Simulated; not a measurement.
Values are calculated unless marked as measured or tabulated.
Ra3+, configuration [Hg] 6p5.

Level of theory: non-relativistic Kohn-Sham, LDA (Slater exchange, Perdew-Wang correlation), spin-polarised, spherical densities, point nucleus; open shells are filled with parallel spins first (spin-orbit coupling, left out, can overturn this in heavy ions); relativity is left out, which matters for an element this heavy (a radial shooting solver on a logarithmic mesh with Libxc functionals).

Energy parts (hartree):
total: -23086.8966
kinetic: 23080.1709
electron-nucleus: -54743.8901
Hartree: 8971.7598
exchange-correlation: -394.9373

Orbitals (lengths in bohr, moments of r in powers of bohr; r(max) is where P^2 peaks; r(90%) holds 90 % of the orbital's charge):
orbital  occ.  eigenvalue (hartree)  r(90%)      <r>   <1/r>   r(max)
1s up       1             -3363.606  0.0306  0.01720   87.40  0.01142
1s down     1             -3363.605  0.0306  0.01720   87.40  0.01142
2s up       1             -577.9672   0.110  0.07210   20.68  0.06186
2s down     1             -577.9666   0.110  0.07210   20.68  0.06186
2p up       3             -558.3798  0.0981  0.06082   20.73  0.04788
2p down     3             -558.3788  0.0981  0.06082   20.73  0.04788
3s up       1             -143.4968   0.262   0.1803   8.103   0.1678
3s down     1             -143.4961   0.262   0.1803   8.103   0.1678
3p up       3             -133.9879   0.254   0.1711   8.068   0.1573
3p down     3             -133.9870   0.254   0.1711   8.068   0.1573
3d up       5             -116.1712   0.229   0.1486   8.014   0.1228
3d down     5             -116.1704   0.229   0.1486   8.014   0.1228
4s up       1             -35.38832   0.553   0.3885   3.629   0.3683
4s down     1             -35.38697   0.553   0.3885   3.629   0.3683
4p up       3             -31.08393   0.560   0.3889   3.551   0.3655
4p down     3             -31.08250   0.560   0.3889   3.551   0.3655
4d up       5             -23.07083   0.573   0.3876   3.392   0.3539
4d down     5             -23.06936   0.573   0.3876   3.392   0.3539
4f up       7             -12.04374   0.592   0.3806   3.132   0.3038
4f down     7             -12.04226   0.592   0.3806   3.132   0.3038
5s up       1              -7.99604    1.16   0.8203   1.643   0.7719
5s down     1              -7.99246    1.16   0.8201   1.643   0.7719
5p up       3              -6.40335    1.23   0.8621   1.550   0.8006
5p down     3              -6.39941    1.23   0.8619   1.550   0.8006
5d up       5              -3.67354    1.44   0.9838   1.335   0.8779
5d down     5              -3.66779    1.43   0.9826   1.336   0.8778
6s up       1              -1.86709    2.59    1.833  0.7014    1.686
6s down     1              -1.84450    2.60    1.833  0.7020    1.684
6p up       3              -1.42952    2.92    2.046  0.6240    1.857
6p down     2              -1.40687    2.93    2.050  0.6233    1.856

The highest occupied level is 6p down at -38.283 eV. The density falls to 0.001 e/bohr^3 at r = 3.81 bohr. The spin density at the nucleus is -0.3757 e/bohr^3 (1s -0.0689, 2s 0.0090, 3s 0.0098, 4s -0.0185, 5s -0.0525, 6s -0.2546). Summed over all electrons, <r^2> = 54.42 bohr^2, which gives a Langevin (diamagnetic) susceptibility term of -43.1 x 10^-6 cm^3/mol. The electron density at the nucleus is 4.904e+05 e/bohr^3. For comparison, the ionisation energy in NIST's Atomic Spectra Database is 41 eV (theoretical). In exact Kohn-Sham theory the highest level is minus the ionisation energy, but local and semilocal functionals leave it too shallow, through self-interaction and a potential that decays too fast; potentials with the right tail come closer. Virial ratio -V/T = 2.00029.

The run behind this took 0.31 s (wall time) on one thread (processor not recorded).
